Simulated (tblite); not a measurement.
Start geometry of `C#CC[P@](C)(=O)[O-]` from a force field or distance geometry (Å):
```
atom  x, y, z in Å
C1     2.0887    1.5384    0.1334
C2     1.6088    0.4674   -0.1675
C3     1.0510   -0.8479   -0.4884
P4    -0.7363   -0.7712   -0.7084
C5    -1.5571    0.4872    0.2751
O6    -1.2857   -2.1324   -0.2625
O7    -1.1828   -0.6501   -2.3445
H8     2.5101    2.4839    0.3904
H9     1.4745   -1.2624   -1.4348
H10    1.3034   -1.5482    0.3059
H11   -2.6462    0.5356   -0.0253
H12   -1.5132    0.2082    1.3510
H13   -1.1197    1.4921    0.0966
```

Question: What comes out of this run: GFN2-xTB geometry optimisation, gas phase in tblite 0.8.0?

Answer: 
```
atom  x, y, z in Å
C1     2.0536    1.5658   -0.1351
C2     1.5755    0.4693   -0.2230
C3     0.9881   -0.8286   -0.3115
P4    -0.8044   -0.7853   -0.9122
C5    -1.5197    0.3672    0.3660
O6    -1.3604   -2.1571   -0.7250
O7    -0.8694   -0.1533   -2.2584
H8     2.4434    2.5391   -0.0856
H9     1.5094   -1.4425   -1.0527
H10    1.0108   -1.3405    0.6533
H11   -2.5756    0.4802    0.1252
H12   -1.4240   -0.0499    1.3651
H13   -1.0316    1.3361    0.3150
```

The energy falls by 32.6 kcal/mol over 107 L-BFGS steps, the largest force on an atom goes from 9.17 to 0.006 eV/Å, and the atoms move by 0.351 Å rms after alignment. The bond that changes most is P4–O7 (ends: phosphoryl phosphorus; oxygen bonded to P), which shortens by 0.212 Å. Bonds longer at the end by more than 0.005 Å: 2 of 12; shorter: 9. Among the angles that change most is C3–P4–C5, from 114.6° to 99.2°. Among the dihedrals that turn most is C2–C3–P4–O7, from 97° to 59°. Rotational constants go from 3711, 1482, 1410 to 3888, 1527, 1486 MHz. The orientation of the end geometry is arbitrary; only internal coordinates are fixed.

Its GFN2-xTB frequencies are all real (lowest 55 cm⁻¹). 3 starts were optimised and ended at 0.00, 0.01 and 1.27 kcal/mol (GFN2-xTB); the lowest of these is shown.

One conformer stands for the species.

All values are computed, not measured.

Wall time of the runs with 13 atoms in the input: GFN2-xTB harmonic vibrations run, 0.51 s; GFN2-xTB geometry optimisation, 0.84 s. They ran on one thread of Arm Neoverse N1. This isn't a like-for-like benchmark. The hosts were shared with other jobs.
